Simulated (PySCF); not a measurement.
## C3H12AsGa: core ionisation energies

Species: Ga(AsH3)Me3, C3H12AsGa.
Bonds: Ga1–As2, Ga1–C6, Ga1–C10, Ga1–C14. Hydrogens: H3, H4, H5 on As2; H7, H8, H9 on C6; H11, H12, H13 on C10; H15, H16, H17 on C14.

Level of theory: delta-SCF UKS SCAN, pcX-2 on the ionised atom, pcseg-1 elsewhere, spin-free X2C in PySCF 2.14.0. Vertical ΔSCF values, vacuum level as zero.

List the computed XPS lines with their assignment.

| atom(s) | bonded to | level | binding energy (eV) | count |
| --- | --- | --- | --- | --- |
| C6/C10/C14 | 3 H and Ga | C 1s | 289.10 | 3 |

Express the binding energy of C 1s of C6/C10/C14 in atomic units and per mole.

289.10 eV = 10.6242 Eh = 27894 kJ/mol.

Which photon energy gives electrons from C 1s of C6/C10/C14 a kinetic energy of 20 eV, and what is their de Broglie wavelength?

hν = 289.10 + 20 = 309.10 eV, recoil neglected; λ = 12.264 Å/√(E/eV) = 2.74 Å.

Topologically equivalent atoms share the value of their first member; where this conformer doesn't relate them by symmetry, their own values could differ. No level of arsenic or gallium is listed. Geometry: PBE0-D3(BJ)/def2-SVP; no solvent, vibrations or thermal averaging.

Cost: the PySCF run behind this (17 atoms in its input) took 6.1 s on one thread of AMD EPYC 9B45, with a peak memory of 0.54 GiB. The host was shared with other jobs.
